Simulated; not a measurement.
Results of a calculation; reference values are marked as such.
Question: Spin polarisation of the 6d3 shell in the seaborgium ion Sg+. Start: [Rn] 5f14 6d(up 1.5, down 1.5) 7s2; electrons of 6d are moved from spin down to spin up, other shells keep equal spins. Level of theory: scalar-relativistic Kohn-Sham, BLYP, spin-polarised, spherical densities, point nucleus (a radial shooting solver on a logarithmic mesh with Libxc functionals). Estimate the energy gained and the exchange splitting at a moment of 3 Bohr magnetons.

Answer: At moment 3 the spin-polarisation energy is -1.126 eV and the 6d exchange splitting 1.475 eV, that is 0.492 eV per Bohr magneton; E = -I m^2/4 would give I = 0.500 eV.

Of two timed runs behind this, the shorter needed 0.41 s of wall time and the longer 0.44 s, on one thread (processor not recorded).
